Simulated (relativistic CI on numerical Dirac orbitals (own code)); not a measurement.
Radial Dirac CI calculation of Fm+.

Command:

```sh
python run_levels.py task.json out
```

Input:

```
atom Fm  Z=100  charge=1  electrons=99
nucleus A=257  rms_radius_fm=5.8852
hamiltonian dirac-coulomb  breit=on  qed=on  c_scale=1
orbitals kli  potential=per-configuration
slater_scale 1
correlation none
mixing on
grid step=0.0125 r_max=161.8
scf mixing=0.4 start=green max_iterations=150 tolerance=2e-08 node_fill=0.05
configurations
  [Rn] 5f12 7s
  [Rn] 5f13
  [Rn] 5f12 7p
end
```

Output:

```
SCF 1: [Rn] 5f12 7s
 iter      energy (Ha)   residual   last orbital (Ha)
    1    -34821.525184   2.60e+00     -0.75836
    2    -34859.905433   1.04e+00     -0.48899
    3    -34862.622822   4.96e-01     -0.45388
    4    -34863.378394   1.02e-01     -0.43395
    5    -34863.377683   3.30e-02     -0.42692
    6    -34863.385741   2.86e-02     -0.42569
    7    -34863.393908   4.29e-03     -0.42763
    8    -34863.394264   5.85e-03     -0.42760
    9    -34863.393286   3.60e-04     -0.42718
   10    -34863.393228   4.09e-05     -0.42715
   11    -34863.393219   1.25e-06     -0.42715
   12    -34863.393219   8.24e-07     -0.42715
   13    -34863.393219   1.20e-07     -0.42715
   14    -34863.393219   6.61e-09     -0.42715
SCF 2: [Rn] 5f13
 iter      energy (Ha)   residual   last orbital (Ha)
    1    -34817.801981   2.72e+00     -2.39985
    2    -34859.839635   1.02e+00     -1.25758
    3    -34862.469583   5.17e-01     -1.18629
    4    -34863.270060   5.46e-02     -1.11910
    5    -34863.276857   3.53e-02     -1.10536
    6    -34863.285876   5.83e-03     -1.11317
    7    -34863.286717   8.91e-04     -1.11775
    8    -34863.287517   3.10e-03     -1.11893
    9    -34863.286957   5.99e-05     -1.11805
   10    -34863.286939   3.15e-05     -1.11802
   11    -34863.286946   1.42e-06     -1.11803
   12    -34863.286945   8.22e-07     -1.11803
   13    -34863.286945   2.71e-09     -1.11803
SCF 3: [Rn] 5f12 7p
 iter      energy (Ha)   residual   last orbital (Ha)
    1    -34821.649053   2.59e+00     -0.40798
    2    -34859.758683   1.04e+00     -0.29883
    3    -34862.488008   4.93e-01     -0.28392
    4    -34863.236125   1.05e-01     -0.27582
    5    -34863.244519   2.92e-02     -0.27354
    6    -34863.246541   2.79e-02     -0.27210
    7    -34863.254457   7.62e-03     -0.27270
    8    -34863.254170   5.38e-03     -0.27262
    9    -34863.253383   5.24e-04     -0.27249
   10    -34863.253303   5.44e-05     -0.27247
   11    -34863.253295   4.27e-06     -0.27247
   12    -34863.253294   2.75e-07     -0.27247
   13    -34863.253294   1.52e-08     -0.27247
orbital energies (Ha): 5d3/2 -5.6154  5d5/2 -5.0998  6s -2.5181  6p1/2 -1.6650  6p3/2 -1.1240  5f5/2 -0.5516  5f7/2 -0.4809  7s -0.4271
configuration averages (Ha): Dirac-Coulomb, Breit, QED
  5f12 7s                     -34863.393219   51.224081   36.670285
  5f13                        -34863.286945   51.220454   36.668708
  5f12 7p                     -34863.253294   51.223838   36.669625
levels: no., configuration, term, J, E (cm-1), weight
   1 5f12 7s                4H   13/2             0.0  0.98
   2 5f12 7s                2H   11/2          1103.3  0.66
   3 5f12 7s                4F   9/2           4287.8  0.62
   4 5f12 7s                2F   7/2           4947.6  0.41
   5 5f12 7s                4H   11/2         13664.4  0.67
   6 5f12 7s                4H   9/2          13784.3  0.69
   7 5f12 7s                4F   3/2          15279.9  0.49
   8 5f12 7s                2D   5/2          15468.5  0.43
   9 5f12 7s                4H   7/2          17705.6  0.37
  10 5f12 7s                4F   9/2          17828.9  0.32
  11 5f12 7s                4F   7/2          19052.7  0.51
  12 5f12 7s                2F   5/2          19277.7  0.50
  13 5f12 7p                4G*  11/2         26168.8  0.70
  14 5f12 7p                2I*  13/2         26611.1  0.48
lowest total energy -34775.593915 Ha
end: converged
```

With so few configurations and no correlation, terms lie too far apart (by 10 to 50 % or more near neutrality), their order can be wrong, and levels of other configurations are missing. Terms and fine structure of an open d or f shell near neutrality can be off by tens of per cent either way. Levels that differ in their count of f electrons can be misplaced by tens of thousands of cm⁻¹.

Run time about 0.5 s of CPU on one thread of Neoverse-V2 (shared host).
